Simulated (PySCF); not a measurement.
**Spin states and ions at one geometry of [Tl(NC)2]−**

PySCF 2.14.0, RKS B3LYP, Tl def2-SVP with ECP60, N def2-SVP, C def2-SVP; non-relativistic Hamiltonian with scalar-relativistic core potentials where named; density fitting; no spin-orbit coupling; singlets restricted, open shells unrestricted. The geometry is relaxed for charge -1, singlet, vacuum:

```xyz
5

Tl    0.0000    0.0000   -0.7088
N     1.8335    0.0000    0.8873
C     2.9247    0.0000    1.3350
N    -1.8335    0.0000    0.8873
C    -2.9247    0.0000    1.3350
```

Energies count from the relaxed state; an electron taken off or put on is at rest in vacuum. Charges and spins are Mulliken's.

```csv
state,energy (eV),spin squared,charge on Tl1 (e),spin on Tl1 (e),dipole about the centre of mass (D)
"charge -1, singlet, vacuum",0.00,0.00,0.29,0.00,8.70
"charge -1, triplet, vacuum",3.62,2.01,-0.06,1.37,6.47
```

Task: What does the state charge 0, doublet, vacuum give?

Result: energy (eV) 4.63, spin squared 0.76, charge on Tl1 (e) 0.63, spin on Tl1 (e) 0.17, dipole about the centre of mass (D) 4.72.

With an electron taken off (doublet) the charges change, summed by element, by Tl +0.34 e, N +0.10 e, C +0.56 e. The vertical ionisation energy is 4.63 eV, against −ε(HOMO) = 2.65 eV of the relaxed state. The level lies 2.0 eV too high, as is usual for semilocal functionals and global hybrids, which keep a self-interaction error.

Open shells may have lower solutions than those found. The basis has no diffuse functions, which an anion needs.

Run times: 4 timed runs behind this (inputs of 5 atoms) needed 1.6 to 13 s of wall time each, on 2 threads of Arm Neoverse V2. The hosts were shared with other jobs, which can slow a run.
